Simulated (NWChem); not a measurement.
System: BNH₄F₂; SMILES of its parts FBF.N

```xyz
8

B      0.4200     0.2507     0.0000
H      1.6453     0.1905     0.0000
F     -0.1455     0.7522     1.1501
F     -0.1455     0.7522    -1.1501
N     -0.0913    -1.3451     0.0000
H      0.2432    -1.8355    -0.8297
H      0.2432    -1.8355     0.8297
H     -1.1136    -1.3661     0.0000
```
Atoms are numbered in this order, from 1.

Level: PBE0/def2-SVP (NWChem), optimised geometry, unscaled harmonic frequencies. 

```csv
frequency (cm⁻¹),IR intensity (km/mol)
127,0.0
286,12.6
365,7.5
488,0.9
585,40.6
784,0.9
835,102.1
1045,70.3
1055,12.9
1153,227.6
1275,186.4
1306,326.3
1611,23.9
1612,23.2
2502,287.8
3487,13.5
3616,55.3
3636,61.3
```

```yaml
zero_point_energy: 36.8 kcal/mol
thermal correction to the enthalpy at 298.15 K (with zero-point energy): 40.5 kcal/mol
heat capacity Cv: 16.0 cal/(mol K)
entropy at 298.15 K and 1 atm (symmetry number 1): 70.3 cal/(mol K)
dipole_moment: 6.00 D
```

Rigid rotor and harmonic oscillator.
